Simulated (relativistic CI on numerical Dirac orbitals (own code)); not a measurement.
Electric-dipole lines of Cf⁷⁺

Computed by Dirac-Coulomb-Breit CI, orbitals from a KLI potential per configuration, QED by a radiative potential, unscaled Slater integrals (own radial code, finite nucleus).

Configurations in the expansion (outside the closed core [Xe] 4f14 5d10 6p6): 5f5 6s2, 5f4 6s2 6d, 5f4 6s2 7s, 5f7, 5f3 6s2 6d 7s, 5f3 6s2 7s2, 5f4 6s2 8s. Levels of other configurations are missing.

```tsv
λ vac (nm)	Lower	Upper	A (s⁻¹)	log gf	S velocity/length
44.154	5f5 6s2 6H°_7/2 [2]	5f4 6s2 6d 6K_9/2 [200]	4.68e+06	-2.86	1.06
45.341	5f5 6s2 6H°_9/2 [3]	5f4 6s2 6d 6K_9/2 [200]	2.72e+06	-3.08	1.00
46.340	5f5 6s2 6H°_11/2 [7]	5f4 6s2 6d 6K_9/2 [200]	6.91e+06	-2.65	1.10
46.702	5f5 6s2 6F°_7/2 [8]	5f4 6s2 6d 6K_9/2 [200]	6.14e+06	-2.70	1.10
47.539	5f5 6s2 6H°_11/2 [7]	5f4 6s2 6d 6L_11/2 [199]	2.59e+05	-3.98	1.10
47.942	5f5 6s2 6F°_9/2 [11]	5f4 6s2 6d 6K_9/2 [200]	7.94e+05	-3.56	1.15
48.393	5f5 6s2 6H°_13/2 [9]	5f4 6s2 6d 6L_11/2 [199]	1.59e+06	-3.17	1.19
49.095	5f5 6s2 6F°_11/2 [14]	5f4 6s2 6d 6K_9/2 [200]	5.10e+05	-3.73	1.24
49.626	5f5 6s2 4I°_9/2 [16]	5f4 6s2 6d 6K_9/2 [200]	7.92e+06	-2.53	1.23
49.727	5f5 6s2 4K°_11/2 [18]	5f4 6s2 6d 6K_9/2 [200]	1.53e+07	-2.25	1.28
50.365	5f5 6s2 4G°_7/2 [20]	5f4 6s2 6d 6K_9/2 [200]	7.69e+06	-2.53	1.28
51.005	5f5 6s2 4I°_9/2 [16]	5f4 6s2 6d 6L_11/2 [199]	9.97e+05	-3.33	1.27
51.077	5f5 6s2 4L°_13/2 [17]	5f4 6s2 6d 6L_11/2 [199]	5.90e+06	-2.56	1.33
51.111	5f5 6s2 4K°_11/2 [18]	5f4 6s2 6d 6L_11/2 [199]	1.10e+06	-3.29	1.26
51.871	5f5 6s2 4G°_9/2 [24]	5f4 6s2 6d 6K_9/2 [200]	1.18e+06	-3.32	1.37
52.406	5f5 6s2 4H°_7/2 [28]	5f4 6s2 6d 6K_9/2 [200]	2.27e+06	-3.03	1.33
52.613	5f5 6s2 4H°_11/2 [29]	5f4 6s2 6d 6K_9/2 [200]	4.84e+05	-3.70	1.42
52.690	5f5 6s2 4I°_9/2 [30]	5f4 6s2 6d 6K_9/2 [200]	3.13e+06	-2.89	1.38
53.516	5f5 6s2 4D°_7/2 [36]	5f4 6s2 6d 6K_9/2 [200]	5.70e+05	-3.61	1.45
54.246	5f5 6s2 4I°_9/2 [30]	5f4 6s2 6d 6L_11/2 [199]	1.92e+06	-2.99	1.46
54.259	5f5 6s2 4K°_13/2 [31]	5f4 6s2 6d 6L_11/2 [199]	4.61e+05	-3.61	1.51
54.735	5f5 6s2 4F°_7/2 [43]	5f4 6s2 6d 6K_9/2 [200]	1.53e+06	-3.16	1.52
55.162	5f5 6s2 2H°_11/2 [46]	5f4 6s2 6d 6K_9/2 [200]	4.34e+05	-3.70	1.60
56.299	5f5 6s2 4G°_9/2 [57]	5f4 6s2 6d 6K_9/2 [200]	6.08e+05	-3.54	1.61
56.871	5f5 6s2 2H°_11/2 [46]	5f4 6s2 6d 6L_11/2 [199]	1.97e+06	-2.94	1.65
57.097	5f5 6s2 4F°_9/2 [60]	5f4 6s2 6d 6K_9/2 [200]	1.06e+06	-3.28	1.64
59.344	5f5 6s2 4H°_7/2 [75]	5f4 6s2 6d 6K_9/2 [200]	1.45e+06	-3.11	1.76
61.261	5f5 6s2 4K°_11/2 [73]	5f4 6s2 6d 6L_11/2 [199]	6.27e+05	-3.37	1.90
63.087	5f5 6s2 2H°_9/2 [93]	5f4 6s2 6d 6K_9/2 [200]	1.20e+06	-3.14	2.00
71.723	5f5 6s2 4I°_9/2 [138]	5f4 6s2 6d 6K_9/2 [200]	8.96e+05	-3.16	2.58
```

Terms are leading LS components. Brackets give the number of a level in order of energy, since labels repeat. The list gives strong lines, with weight on those to low levels, among the lowest 200 of 2718 levels, so that lines to higher ones, which can be the strongest, are missing. Levels whose partners in the same complex of configurations lie outside the list can be far off, and so can their lines. Rates are taken at the computed energies, electric ones in the length gauge. A velocity-to-length ratio far from 1 marks an uncertain rate.

At this charge configurations can still be misplaced by up to about 7 % of their energy. Terms inside the open d or f shell come out 10 to 20 % too wide with unscaled integrals. Levels and lines within the n = 5 or 6 shells can be off by up to 10 % or somewhat more, and those that change n by about 2 %, since core polarisation is missing.

LS names give the leading component of a level, which can be under half, so a name can repeat, a term be missing and a line seem to break the LS rules.

Timing: the run behind this took 2 s (wall time) on one thread (processor not recorded).
